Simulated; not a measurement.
The numbers below are computed, except where a source is named.
Species: Md2+. Configuration: [Rn] 5f12 6d1 (not the ground configuration). Code: a radial shooting solver on a logarithmic mesh with Libxc functionals. Model: scalar-relativistic Kohn-Sham, BLYP, spin-polarised, spherical densities, finite nucleus; open shells are filled with parallel spins first (spin-orbit coupling, left out, can overturn this in heavy ions); Fermi nuclear charge, rms radius 5.89 fm (estimated from 0.836 A^(1/3) + 0.57 fm).

X-ray form factor f0, the Fourier transform of the density (f0(0) = 99):

| sin(theta)/lambda (1/angstrom) | f0 (electrons) |
|---|---|
| 0.05 | 97.995 |
| 0.1 | 95.209 |
| 0.15 | 91.181 |
| 0.2 | 86.491 |
| 0.25 | 81.600 |
| 0.3 | 76.821 |
| 0.4 | 68.213 |
| 0.5 | 61.098 |
| 0.6 | 55.256 |
| 0.8 | 46.239 |
| 1 | 39.599 |
| 1.25 | 33.332 |
| 1.5 | 28.319 |
| 2 | 20.624 |

Run time: the run behind this took 0.47 s of wall time on one thread of Arm Neoverse N1. The host was shared with other jobs.
